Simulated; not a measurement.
Stretching the Al1–H2 bond in AlClFH (SMILES [F][AlH][Cl]) (multiplicity 1 held, fragments rigid). Energies count from the point at 1.555 Å.
Geometry at that point (charge 0, multiplicity 1):
```xyz
4

Al    -0.56121     0.17721    -0.47070
H     -1.75578    -0.36995    -1.30319
F     -0.21593     1.78615    -0.49600
Cl     0.64676    -1.05936     0.69920
```

Restricted levels (R-, RO-) in cc, def2 and unpolarised 6-31G sets keep to the state of the molecule at rest. Active spaces are followed from a long bond inwards. Curves can end on different states.

Frozen-core correlation.

Run with an electronic-structure code (Gaussian orbitals). Values without a source in brackets are computed.

R-PBE/cc-pV(T+d)Z gives 465.8 kJ/mol for the energy at R = 4.977 Å.

Task: Where do these levels fall relative to PBE: R-r2SCAN/cc-pV(T+d)Z, R-B3LYP/cc-pV(T+d)Z, R-wB97X-V/cc-pV(T+d)Z, R-MP2/cc-pV(T+d)Z, R-CCSD(T)/cc-pV(T+d)Z, SC-NEVPT2 on CASSCF(2,2)/cc-pV(T+d)Z, FIC-MRCISD+Q on CASSCF(2,2)/cc-pV(T+d)Z.

Result: R-r2SCAN/cc-pV(T+d)Z 42.2; R-B3LYP/cc-pV(T+d)Z 50.7; R-wB97X-V/cc-pV(T+d)Z 170.4; R-MP2/cc-pV(T+d)Z 24.0; R-CCSD(T)/cc-pV(T+d)Z -127.5; SC-NEVPT2 on CASSCF(2,2)/cc-pV(T+d)Z -118.9; FIC-MRCISD+Q on CASSCF(2,2)/cc-pV(T+d)Z -98.5 kJ/mol. 4 of 7 lie above PBE; the widest gap is to R-wB97X-V/cc-pV(T+d)Z. Restricted coupled cluster ends too high or turns over when a bond is pulled this far, so the R-CCSD(T) value, here below both multireference levels, reflects a failure of the method and is not the bond's true energy.

Doubts at one or more of the structures used: a restricted determinant that unrestricted orbitals would lower (R-PBE/cc-pV(T+d)Z, R-r2SCAN/cc-pV(T+d)Z, R-B3LYP/cc-pV(T+d)Z, R-wB97X-V/cc-pV(T+d)Z, R-MP2/cc-pV(T+d)Z, R-CCSD(T)/cc-pV(T+d)Z); other coupled-cluster roots lie near (R-CCSD(T)/cc-pV(T+d)Z); T1 above 0.05 (R-CCSD(T)/cc-pV(T+d)Z).

The program is a code for electronic structure.
